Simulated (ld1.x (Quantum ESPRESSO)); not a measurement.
## Scattering properties, TM potential for holmium (Ho)

- Element: holmium (Ho)
- Generator: ld1.x (Quantum ESPRESSO) 7.5
- Type: norm-conserving Troullier–Martins (Kleinman–Bylander form)
- Functional: PBE
- Relativity: scalar-relativistic
- Frozen core: [Xe]
- Valence charge: 13
- Reference configuration: 4f10 5d1 6s2 6p0
- Partial waves: 6s (bound): rc 2.40 bohr; 6p (bound, empty): rc 3.70 bohr; 4f (bound): rc 1.20 bohr; 5d (bound): rc 2.65 bohr
- Local potential: the d channel
- Core correction: a·sin(br)/r model core inside 1.15 bohr

The phase is arctan(r·u′/u) with u = r·R(r), unwrapped; energies in Ry, scanned from -3 to 5 Ry. A pole is an energy at which the radial function vanishes at the test radius. The pseudo phase is shifted by a multiple of π to meet the all-electron one at the reference energy, and phase errors are pseudo minus all-electron; the curves can meet again beyond the range given. Levels narrower than the energy grid can be missing from the lists of poles. Where the grid stepped over a known ghost or core level, its pole and its step of π were put in at the level’s energy.

Question: For each channel, where are the poles, and over which energies does the pseudopotential scatter like the atom?

Answer:

| channel | radius (bohr) | reference energy (Ry) | poles, all-electron | poles, pseudo | unbroken range about the reference energy with phases within 0.05 rad | phase error 1 Ry above the reference energy (rad) |
| --- | --- | --- | --- | --- | --- | --- |
| s | 4.01 | -0.32 | 0.34, 3.95 | -1.67, 0.34, 3.55 | -1.6 to 1.9 | +0.004 |
| p | 4.01 | -0.10 | -2.13, 1.07, 4.94 | -0.23, 1.12, 4.45 | -0.2 to 2.4 | +0.012 |
| d | 4.01 | -0.16 | 0.03, 2.50 | 0.03, 2.49 | below 4.1 | +0.000 |
| f | 4.01 | -0.69 | 1.81, 4.75 | 1.87 | below 0.8 | +0.003 |

Note: ghost states, extra bound levels that the all-electron valence spectrum of the same l lacks: s at -22.7 eV, p at -3.2 eV. A true bound ghost makes a file unfit for plane-wave use.

Phases in the s channel:

| E (Ry) | all-electron | pseudo |
| --- | --- | --- |
| -3.00 | 1.412 | 4.553 |
| -2.76 | 1.404 | 4.545 |
| -2.52 | 1.394 | 4.534 |
| -2.28 | 1.382 | 4.522 |
| -2.04 | 1.367 | 4.505 |
| -1.80 | 1.347 | 4.480 |
| -1.56 | 1.321 | 1.334 |
| -1.32 | 1.283 | 1.288 |
| -1.08 | 1.222 | 1.225 |
| -0.84 | 1.102 | 1.105 |
| -0.60 | 0.768 | 0.771 |
| -0.36 | -0.474 | -0.473 |
| -0.12 | -1.265 | -1.264 |
| 0.12 | -1.479 | -1.477 |
| 0.36 | -1.578 | -1.576 |
| 0.60 | -1.646 | -1.642 |
| 0.84 | -1.706 | -1.701 |
| 1.08 | -1.774 | -1.768 |
| 1.32 | -1.872 | -1.864 |
| 1.56 | -2.061 | -2.050 |
| 1.80 | -2.592 | -2.602 |
| 2.04 | -3.746 | -3.816 |
| 2.28 | -4.275 | -4.320 |
| 2.52 | -4.459 | -4.492 |
| 2.76 | -4.549 | -4.578 |
| 3.00 | -4.603 | -4.632 |
| 3.24 | -4.641 | -4.671 |
| 3.48 | -4.669 | -4.704 |
| 3.72 | -4.692 | -4.734 |
| 3.96 | -4.713 | -4.767 |
| 4.20 | -4.732 | -4.809 |
| 4.44 | -4.750 | -4.873 |
| 4.68 | -4.770 | -5.017 |
| 4.92 | -4.792 | -5.708 |

The calculation behind this needed 4.3 s of wall time on one thread (processor not recorded).
